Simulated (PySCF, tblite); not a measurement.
Isomers of C4H11OPS, one GFN2-xTB conformer each. Single-point energies are computed at PBE0/pcSseg-1 (PySCF, gas phase, no added dispersion term), electronic only.

Problem. Rank them by PBE0/pcSseg-1 energy, lowest first (kcal/mol).
A. `[CH3:1][S:2][CH2:3][P:4]([CH3:5])([CH3:6])=[O:7]` with C1–S2–C3–P4 76°, S2–C3–P4–C5 170°
B. `[CH3:1][CH2:2][P@H:3](=[O:4])[CH2:5][S:6][CH3:7]` with C1–C2–P3–O4 -56°, C2–P3–C5–S6 60°, P3–C5–S6–C7 78°
C. `[CH3:1][O:2][CH2:3][P:4]([CH3:5])([CH3:6])=[S:7]` with C1–O2–C3–P4 180°, O2–C3–P4–C5 54°

Solution. A (0.0), C (7.8), B (11.8).

GFN2-xTB itself gives, in the same order: 0.0, 18.1, 1.8. Both levels put the same isomer lowest; measured from each level's own lowest isomer, the values differ by up to 10.3 kcal/mol (COCP(C)(C)=S: 18.1 against 7.8).

Problem. Which frontier levels, dipoles and rotational constants go with these structures?

Solution. 
| SMILES | HOMO (eV, PBE0/pcSseg-1) | LUMO (eV) | dipole (D) | A, B, C (MHz) |
| --- | --- | --- | --- | --- |
| CSCP(C)(C)=O | -6.36 | 0.75 | 2.99 | 2936, 1149, 1088 |
| COCP(C)(C)=S | -6.33 | 0.96 | 4.85 | 2864, 1022, 962.1 |
| CC[P@H](=O)CSC | -6.47 | 0.71 | 2.56 | 2995, 1068, 983.6 |

Problem. What happens when harmonic zero-point energies from GFN2-xTB frequencies are added?

Solution. 
```json
{"SMILES": "CSCP(C)(C)=O", "ZPE (kcal/mol)": "89.5", "electronic (kcal/mol)": "0.0", "with ZPE (kcal/mol)": "0.0"}
{"SMILES": "COCP(C)(C)=S", "ZPE (kcal/mol)": "89.8", "electronic (kcal/mol)": "7.8", "with ZPE (kcal/mol)": "8.1"}
{"SMILES": "CC[P@H](=O)CSC", "ZPE (kcal/mol)": "89.9", "electronic (kcal/mol)": "11.8", "with ZPE (kcal/mol)": "12.2"}
```

The zero-point energies span 0.4 kcal/mol. The order is unchanged.

Wall-clock times with 18 atoms in the input, where recorded: PBE0/pcSseg-1 NMR shielding in PySCF (3 runs), 29 to 84 s each. They ran on one thread of Arm Neoverse V1 (where recorded). Some hosts were shared with other jobs.
